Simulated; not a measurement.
C3H7NSi, SMILES `NC1=C[SiH2]C1`. Charge 0, multiplicity 1.

```xyz
12

N    -1.3719    0.7473    1.1986
C    -0.3876    0.3650    0.3366
C     0.4865    1.1146   -0.3867
Si    1.3029   -0.3979   -1.0098
C    -0.0706   -1.0966    0.1028
H    -2.0821    0.0750    1.4281
H    -1.6702    1.7078    1.1889
H     0.5295    2.1947   -0.4363
H     1.2116   -0.7318   -2.4613
H     2.7013   -0.7008   -0.5873
H     0.2309   -1.6287    1.0086
H    -0.8804   -1.6486   -0.3823
```

Task: What are the harmonic wavenumbers in cm⁻¹ at PBE0-D4/def2-TZVP (finite differences of forces, unscaled)? (Best estimate.)

Result: Computed: 131, 354, 389, 439, 495, 503, 558, 637, 674, 772, 784, 827, 854, 921, 984, 1055, 1097, 1115, 1168, 1375, 1436, 1611, 1661, 2185, 2192, 3064, 3114, 3221, 3608, 3725.

Task: Is this a minimum?

Result: Yes, all 30 modes are real.

Task: Give the ideal-gas thermochemistry at 298.15 K and 1 bar (rigid rotor, harmonic oscillator; point group C1, symmetry number 1).

Result: Zero-point energy 244.9 kJ/mol; H(298) − E = 262.8 kJ/mol; entropy 313.6 J/(mol·K), of which translation 164.3, rotation 108.2, vibration 41.1; G(298) − E = 169.3 kJ/mol.

Task: Rotational constants (cm⁻¹)?

Result: 0.3356, 0.1017, 0.0815.

Wall times of runs on this molecule (12 atoms): PBE0-D4/def2-TZVP relaxation, 28 s; PBE0-D4/def2-TZVP vibrational analysis, 2.8 min. They ran on 4 threads of Arm Neoverse V2. The hosts were shared, and the program was a development build.
